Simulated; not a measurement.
`C[SiH](C)I` and `C[SiH](O)I` differ in one atom or group.

PBE0-D4/def2-TZVP geometries, multiplicity 1. Each molecule was computed in one conformer, which needn't be the lowest.

Elements past krypton have def2 core potentials.

```tsv
property	`C[SiH](C)I`
HOMO–LUMO gap (ωB97M-V/def2-TZVPP) / eV	11.28
HOMO–LUMO gap (PBE0/def2-TZVPP) / eV	7.34
LUMO energy (B3LYP/def2-TZVPP) / eV	-0.27
HOMO energy (ωB97M-V/def2-TZVPP) / eV	-9.52
HOMO energy (PBE0/def2-TZVPP) / eV	-7.39
HOMO–LUMO gap (B3LYP/def2-TZVPP) / eV	6.87
```

(1) What does the change do to each property? (An estimate is asked.)

## Answers

(1) The program gave:
```
                               property  `C[SiH](O)I`  shift
HOMO–LUMO gap (ωB97M-V/def2-TZVPP) / eV         11.52   0.24
   HOMO–LUMO gap (PBE0/def2-TZVPP) / eV          7.56   0.22
    LUMO energy (B3LYP/def2-TZVPP) / eV         -0.21   0.06
  HOMO energy (ωB97M-V/def2-TZVPP) / eV         -9.67  -0.15
     HOMO energy (PBE0/def2-TZVPP) / eV         -7.54  -0.15
  HOMO–LUMO gap (B3LYP/def2-TZVPP) / eV          7.08   0.21
```

With PBE0 the HOMO falls by 0.15 eV and the LUMO rises by 0.08 eV, so the gap widens by about 0.23 eV. PBE moves the HOMO by -0.13 eV and ωB97M-V by -0.15 eV.

B3LYP here is the variant with VWN-RPA as its local correlation; programs differ in this.

Spin–orbit coupling is left out; it splits and shifts lone-pair levels of the heavy atoms by tenths of an eV.

Positive LUMOs are unbound, so they and the gaps depend on the basis.

Wall times of runs on species here (9 to 11 atoms): PBE0-D4/def2-TZVPP single point (2 runs), 2.7 to 3.5 s each; B97M-V/def2-TZVPP single point, 12 s; wB97M-V/def2-TZVPP single point (2 runs), 11 to 13 s each; PBE0-D4/def2-TZVP relaxation (2 runs), 21 to 33 s each; PBE0-D4/def2-TZVP vibrational analysis, 2.9 min. They ran on 4 threads of Arm Neoverse V1 or Arm Neoverse V2. The hosts were shared with other jobs. The program was a development build.
